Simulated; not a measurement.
`FC([SiH3])[SiH2]Cl` + `BN(C)[SiH3]` → `BN([SiH3])[SiH2]Cl` + `CC(F)[SiH3]`  (redistribution)

Calculated with an electronic-structure code (gas phase, PBE0-D4/def2-TZVP geometries, no zero-point term in ΔE). CCSD(T)/CBS is the MP2 limit (def2-TZVPP, def2-QZVPP) plus CCSD(T) − MP2 in def2-TZVPP, frozen cores. Functionals use def2-TZVPP. B3LYP here is the variant with VWN-RPA as its local correlation; programs differ in this. One conformer a species, not always the lowest.

`FC([SiH3])[SiH2]Cl`:

Cartesian coordinates in Å:
```
F 0.900 0.279 -1.682
C 0.175 -0.313 -0.637
Si -1.486 0.592 -0.451
Si 1.222 -0.320 0.929
Cl 2.874 -1.511 0.680
H -0.033 -1.353 -0.922
H -1.259 1.974 0.042
H -2.310 -0.158 0.532
H -2.169 0.632 -1.767
H 0.404 -0.873 2.035
H 1.682 1.052 1.239
```

`BN(C)[SiH3]`:

Z-matrix (Å, degrees):
```
C
N 1 1.458
H 1 1.090 2 109.8
H 1 1.095 2 111.1 3 120.0
H 1 1.095 2 111.1 3 -120.0
Si 2 1.751 1 115.8 3 -180.0
B 2 1.396 1 121.9 3 0.1
H 6 1.488 2 109.3 1 -58.8
H 6 1.488 2 109.3 1 58.7
H 6 1.479 2 109.3 1 180.0
H 7 1.197 2 119.3 1 180.0
H 7 1.200 2 119.3 1 -0.0
```

`BN([SiH3])[SiH2]Cl`:

Cartesian coordinates in Å:
```
B 0.195 -0.998 -1.341
N 0.063 -0.201 -0.182
Si 0.969 1.309 -0.121
Si -0.996 -0.667 1.109
Cl -2.592 0.625 1.205
H -0.425 -2.017 -1.448
H 0.939 -0.640 -2.213
H 0.758 1.903 1.223
H 0.480 2.244 -1.161
H 2.410 1.032 -0.332
H -0.294 -0.561 2.407
H -1.507 -2.028 0.853
```

`CC(F)[SiH3]`:

Z-matrix (Å, degrees):
```
C
C 1 1.510
H 1 1.092 2 111.2
H 1 1.093 2 110.5 3 120.5
H 1 1.093 2 110.1 3 -120.0
F 2 1.402 1 108.9 3 -63.4
Si 2 1.902 1 114.3 3 57.2
H 2 1.097 1 109.8 3 -179.5
H 7 1.486 2 109.3 1 -57.0
H 7 1.488 2 108.7 1 62.3
H 7 1.484 2 110.1 1 -177.9
```

CCSD(T)/CBS gives -110.9 kJ/mol.

(1) Another level gave -106.4 kJ/mol. Which?
A. ωB97X-V/def2-TZVPP
B. CCSD/def2-TZVPP
C. PBE-D4/def2-TZVPP
D. B3LYP/def2-TZVPP

Largest T1 diagnostic among the species: 0.012.

Answers

(1) A. ωB97X-V -106.4, CCSD/def2-TZVPP -111.2, B3LYP -102.0, PBE-D4 -95.0 kJ/mol.

In def2-TZVPP, CCSD(T) changes the Hartree–Fock value by +10.4 kJ/mol (the triples alone add +1.6 kJ/mol) and MP2 changes it by +5.3 kJ/mol. From PBE to PBE0 (25 % exact exchange), in def2-TZVPP and without D4, ΔE moves by −7.7 kJ/mol.

CCSD(T)/CBS has its own doubt, a few kJ/mol and more with outer-core shells, so smaller differences from it don't rank the levels.

Wall-clock times of runs on species here (11 to 12 atoms): PBE-D4/def2-TZVPP single point (4 runs), 2.8 to 4.5 s each; PBE0-D4/def2-TZVPP single point (4 runs), 3.4 to 4.9 s each; wB97X-V/def2-TZVPP single point (4 runs), 9 to 14 s each; PBE0-D4/def2-TZVP relaxation (4 runs), 29 to 76 s each; PBE0-D4/def2-TZVP vibrational analysis (3 runs), 2.8 to 3.8 min each; CCSD(T)/def2-TZVPP single point (4 runs), 2.8 to 11 min each. They ran on 2 to 4 threads of Arm Neoverse V1 or Arm Neoverse V2 (where recorded). Some hosts were shared, and the program was a development build.
